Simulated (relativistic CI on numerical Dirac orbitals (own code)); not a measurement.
## What each ingredient does to the levels of Cm35+

Base calculation: Dirac-Coulomb-Breit CI, orbitals from a KLI potential per configuration, model QED (radiative potential, 1s self-energy scaled to tabulated hydrogen-like ionisation energies), unscaled Slater integrals.

CI space (outside the closed core [Kr]): 4d¹⁰4f¹⁴5s, 4d¹⁰4f¹⁴5p, 4d¹⁰4f¹⁴5d, 4d¹⁰4f¹³5s², 4d¹⁰4f¹⁴5f, 4d¹⁰4f¹³5s5p, 4d¹⁰4f¹⁴5g, 4d¹⁰4f¹³5s5d, 4d¹⁰4f¹⁴6s, 4d⁹4f¹⁴5s², 4d¹⁰4f¹⁴6p, 4d¹⁰4f¹³5s5f, 4d¹⁰4f¹⁴6d, 4d¹⁰4f¹³5s6s, 4d⁹4f¹⁴5s5p, 4d¹⁰4f¹⁴6f, 4d¹⁰4f¹⁴7s, 4d¹⁰4f¹³5s6p. Double excitations out of closed p, d and f shells are left out; levels of such configurations are missing from the list, as are those of other unlisted configurations, and high levels can miss mixing partners.

Variants: (1) one mean potential for all configurations. Shifts of the energy above 4d¹⁰4f¹⁴5s ²S1/2, in eV, for the lowest level and the first level of each name with at least 55 % of one term (blank where a level changes its place among those of its configuration and J or its character, or is not in the variant):

| Level | Base | Δ(1) |
| --- | --- | --- |
| 4d¹⁰4f¹⁴5s ²S1/2 | 0.000 | 0.000 |
| 4d¹⁰4f¹⁴5p ²P°1/2 | 76.964 | -0.011 |
| 4d¹⁰4f¹⁴5p ²P°3/2 | 174.988 | -0.007 |
| 4d¹⁰4f¹³5s² ²F°7/2 | 201.400 | +1.251 |
| 4d¹⁰4f¹³5s² ²F°5/2 | 216.301 | +1.384 |
| 4d¹⁰4f¹³5s5p ⁴G5/2 | 283.918 | +1.378 |
| 4d¹⁰4f¹⁴5d ²D3/2 | 294.528 | +0.096 |
| 4d¹⁰4f¹⁴5d ²D5/2 | 312.346 | -0.050 |
| 4d¹⁰4f¹³5s5p ⁴G11/2 | 367.297 | +1.503 |
| 4d¹⁰4f¹³5s5p ²D3/2 | 368.896 | +1.530 |
| 4d¹⁰4f¹³5s5p ⁴F9/2 | 370.412 | +1.524 |
| 4d¹⁰4f¹³5s5p ⁴D1/2 | 380.863 | +1.637 |
| 4d¹⁰4f¹³5s5p ⁴D3/2 | 382.795 | +1.650 |
| 4d¹⁰4f¹³5s5p ²F5/2 | 398.137 | +1.675 |
| 4d¹⁰4f¹⁴5f ²F°5/2 | 457.574 | -0.131 |
| 4d¹⁰4f¹⁴5f ²F°7/2 | 462.196 | -0.128 |
| 4d¹⁰4f¹³5s5d ⁴P°5/2 | 490.155 | +1.471 |
| 4d¹⁰4f¹³5s5d ⁴H°7/2 | 507.039 | +1.618 |
| 4d¹⁰4f¹³5s5d ⁴F°3/2 | 509.432 | +1.598 |
| 4d¹⁰4f¹³5s5d ⁴H°13/2 | 509.714 | +1.546 |
| 4d¹⁰4f¹³5s5d ⁴G°11/2 | 513.004 | +1.542 |
| 4d¹⁰4f¹³5s5d ²F°7/2 | 513.368 | +1.569 |

At this charge energies of transitions that change n are usually good to better than 1 %, and those within a shell (Δn = 0) to a few per cent.

Ionisation energy from the two ground configurations alone: base 1329.22 eV. The NIST ASD value (theoretical) is 1340 eV.

LS names give the leading component of a level, which can be under half, so a name can repeat, a term be missing and a line seem to break the LS rules.

Timing: of two timed runs behind this, the shorter needed 0.63 s of wall time and the longer 1.4 s, on one thread of Arm Neoverse V1. The hosts were shared, so the times are rough.
